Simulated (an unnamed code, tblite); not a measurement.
Forces on Cu(pzH)H (C₃H₅CuN₂) at its PBE-D4/def2-SVP geometry. The state is a singlet with charge 0.

The xTB rows come from tblite.

GFN1-xTB (tblite), largest force 1.64 eV/Å:

```xyz
11
positions Å, forces eV/Å
C     0.595    0.524   -0.798   -0.215   -0.199    0.332
C     1.444    0.757    0.306   -0.456   -0.263    0.006
C     0.809    0.144    1.385   -0.261   -0.014   -0.589
Cu   -1.983   -0.803   -1.446   -0.791   -0.337   -0.503
N    -0.490   -0.184   -0.424    1.385    0.655    0.600
N    -0.338   -0.401    0.899    0.258    0.081    0.290
H     0.709    0.831   -1.844   -0.007   -0.139    0.587
H     2.395    1.299    0.318   -0.548   -0.309   -0.022
H     1.082    0.057    2.442   -0.157    0.049   -0.601
H    -1.058   -0.928    1.396    0.398    0.312   -0.367
H    -3.164   -1.297   -2.232    0.395    0.164    0.268
```

GFN2-xTB (tblite), largest force 1.19 eV/Å:

```
C -0.217 -0.116 -0.038
C -0.334 -0.214 0.099
C -0.090 0.022 -0.318
Cu -0.093 -0.022 -0.134
N 1.019 0.498 0.372
N -0.024 -0.030 0.070
H 0.004 -0.171 0.754
H -0.736 -0.410 -0.053
H -0.181 0.083 -0.810
H 0.420 0.269 -0.122
H 0.232 0.091 0.181
```

PBE-D4/def2-TZVP (unnamed code), largest force 0.36 eV/Å:

```
C 0.093 0.051 0.009
C -0.062 -0.044 0.037
C 0.063 0.038 -0.012
Cu -0.106 -0.051 -0.043
N 0.215 0.162 -0.166
N 0.000 -0.065 0.283
H -0.053 -0.109 0.340
H -0.315 -0.182 0.003
H -0.092 0.027 -0.345
H 0.220 0.157 -0.134
H 0.039 0.016 0.028
```

Wall-clock times with 11 atoms in the input: PBE-D4/def2-TZVP single point in the unnamed code, 3.6 s on 4 threads, on Arm Neoverse V1. The hosts were shared with other jobs. The unnamed code was a development build.
